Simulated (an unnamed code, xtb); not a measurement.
**Ligand exchange: C2H4ClF + GeH2Cl2 → C2H5F + GeHCl3**

Gas-phase species: C2H4ClF (1-chloro-1-fluoroethane) `CC(F)Cl`, singlet; GeH2Cl2 (dichlorogermane) `[Cl][GeH2][Cl]`, singlet; C2H5F `CCF`, singlet; GeHCl3 `[Cl][GeH]([Cl])[Cl]`, singlet. The partners trade Cl for H: C–Cl and Ge–H bonds give way to C–H and Ge–Cl.

Shapes, held fixed at every level: PBE0-D4/def2-TZVP. Programs: unnamed code, xtb 6.7.1. The zero-point and thermal change to 298 K, harmonic and unscaled (PBE0-D4/def2-TZVP), is +8.4 kJ/mol.

```
               level                   kind  ΔH(298 K) (kJ/mol)  less CCSD(T)/def2-TZVPP
            GFN0-xTB         semi-empirical               -50.2                    +59.2
         HF/def2-SVP           Hartree–Fock              -119.5                    -10.1
       HF/def2-TZVPP           Hartree–Fock              -118.3                     -8.9
r2SCAN-D4/def2-TZVPP               meta-GGA              -107.0                     +2.4
  PBE0-D4/def2-TZVPP          global hybrid              -107.7                     +1.7
      MP2/def2-TZVPP    perturbation theory              -113.6                     -4.2
    CCSD(T)/def2-SVP  coupled cluster or CI              -107.8                     +1.6
  CCSD(T)/def2-TZVPP  coupled cluster or CI              -109.4                      0.0
```

The highest level, CCSD(T)/def2-TZVPP, gives ΔH(298 K) = -109.4 kJ/mol; the levels span -119.5 to -50.2. GFN0-xTB strays far from the other rows. The column of differences is taken from that level and isn't an error. No measured value is set beside it here. Relativity is left out for Ge. Outer-core shells of Ge are correlated, in sets that cover them unevenly.

Timing: PBE0-D4/def2-TZVP vibrational analysis in the unnamed code (4 runs, 5 to 8 atoms), 29 s to 2.7 min each on 2 threads. The times give a sense of scale. Some hosts were shared, so the times are rough. The unnamed code was a development build.
